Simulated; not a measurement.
A set of 12 reactions (redistribution), with CCSD(T)/CBS values in kJ/mol:

| reaction | ΔE |
| --- | --- |
| `[NH2][Ti]([OH])([Cl])[Cl]` + `C[Si]N(C)C` → `[CH3][Ti]([OH])([Cl])[Cl]` + `CN(C)[Si]N` | 1.2 |
| `[OH][Al]([SiH3])[Cl]` + `[CH3][GaH][F]` → `[OH][Al]([F])[SiH3]` + `[CH3][GaH][Cl]` | -53.3 |
| `O=CB[SiH2]F` + `BCB(C)O` → `BCB[SiH2]F` + `CB(O)C=O` | -10.1 |
| `B[SiH](O)OC` + `[SiH3][AlH][SH]` → `CO[SiH](O)S` + `[BH2][AlH][SiH3]` | 55.2 |
| `[CH3][In]([F])[Cl]` + `CC(C)(C)[O][AlH2]` → `C[C](C)(C)[In]([F])[Cl]` + `C[O][AlH2]` | 48.8 |
| `C[N](C)[Sn][OH]` + `CBOC` → `C[O][Sn][OH]` + `CBN(C)C` | -26.0 |
| `F[SiH](F)[SiH](Cl)Cl` + `F[SiH2][O][GeH3]` → `F[SiH2][SiH](F)F` + `Cl[SiH](Cl)[O][GeH3]` | 2.9 |
| `N[SiH](Cl)[GeH3]` + `F[SiH](F)[SeH]` → `F[SiH](Cl)[GeH3]` + `N[SiH](F)[SeH]` | 6.1 |
| `[SiH3][S][AlH][SH]` + `[SiH3][CH2][GaH][SH]` → `[SiH3][CH2][AlH][S][SiH3]` + `[SH][GaH][SH]` | 14.0 |
| `CCO[SiH2]P` + `C[NH][ZnH]` → `P[NH][ZnH]` + `CCO[SiH2]C` | -59.9 |
| `F[SiH2]N[Si](F)(Cl)Cl` + `CC(=O)O[SiH](F)F` → `CC(=O)O[Si](F)(Cl)Cl` + `F[SiH2]N[SiH](F)F` | 7.2 |
| `[F][Sn]([F])([F])[GeH3]` + `[SiH3][SiH2][SiH2][SiH3]` → `[SiH3][SiH2][SiH2][GeH3]` + `[F][Sn]([F])([F])[SiH3]` | 2.5 |

Program: an electronic-structure code. Geometries: PBE0-D4/def2-TZVP. ΔE: electronic, gas phase. CCSD(T)/CBS adds triple-zeta CCSD(T) − MP2 to the extrapolated MP2 energy (def2 sets, frozen cores). DFT in def2-TZVPP. B3LYP here is the variant with VWN-RPA as its local correlation; programs differ in this. Elements past krypton have def2 core potentials. For Ga, Ge, In, Se, Sn, Ti outer-core shells are correlated without core-valence functions, which leaves a few kJ/mol of doubt a bond. Scalar relativity is left out up to krypton. Each species was taken in one conformer, which may not be the lowest. Close contacts that the SMILES don't draw, and that count in the energies: B···O 1.95 Å in `O=CB[SiH2]F`.

Question: Give the mean, mean absolute and largest difference (level minus CCSD(T)/CBS, kJ/mol) for: PBE-D4, r2SCAN-D4, ωB97X-V, ωB97M-V, PBE, r2SCAN, PBE0, B3LYP, MP2/def2-TZVPP, SCS-MP2/def2-TZVPP, CCSD(T)/def2-TZVPP, HF/def2-QZVPP, HF/CBS(def2), MP2/CBS(def2). (Estimate.)

Answer: The calculation gave: 
```
             level  mean  mean absolute  largest
            PBE-D4   2.8            5.0     14.4
         r2SCAN-D4   2.0            3.5     12.9
           ωB97X-V   0.3            2.7      9.3
           ωB97M-V  -0.4            2.8      9.7
               PBE   2.8            4.9     15.1
            r2SCAN   2.0            3.4     12.5
              PBE0   1.3            2.7      8.9
             B3LYP   0.2            1.9     -6.1
    MP2/def2-TZVPP   1.0            1.7      4.7
SCS-MP2/def2-TZVPP   0.0            1.5     -3.9
CCSD(T)/def2-TZVPP   1.1            1.6      4.3
     HF/def2-QZVPP  -3.1            7.1    -23.9
      HF/CBS(def2)  -3.1            7.2    -23.9
     MP2/CBS(def2)  -0.1            1.7     -4.3
```

The largest T1 diagnostic in the set is 0.024, for `[NH2][Ti]([OH])([Cl])[Cl]` (customary mark 0.02).

CCSD(T)/CBS is a level of theory with its own doubt, and the functionals carry their triple-zeta basis error, so these figures describe this set and don't rank the functionals.

Wall times of runs on species here (6 to 17 atoms): PBE-D4/def2-TZVPP single point (48 runs), 0.85 to 8.5 s each on 2 to 8 threads, plus one NVIDIA H100 GPU for 5 of the runs; r2SCAN-D4/def2-TZVPP single point (48 runs), 1.6 to 15 s each on 2 to 8 threads, plus one NVIDIA H100 GPU for 5 of the runs; B97M-V/def2-TZVPP single point (42 runs), 3.3 to 24 s each on 2 to 8 threads, plus one NVIDIA H100 GPU for 4 of the runs; CCSD(T)/def2-QZVPP single point (2 runs), 6 to 24 s each on one NVIDIA H100 GPU, with 2 threads; PBE0-D4/def2-TZVP relaxation (48 runs), 7 s to 2.8 min each on 2 to 8 threads, plus one NVIDIA H100 GPU for 7 of the runs; PBE0-D4/def2-TZVP vibrational analysis (41 runs), 27 s to 5.4 min each on 2 to 8 threads, plus one NVIDIA H100 GPU for 5 of the runs. They ran on various AMD EPYC, Arm Neoverse and Intel Xeon processors (where recorded). Some hosts and some GPUs were shared, and the program was a development build.
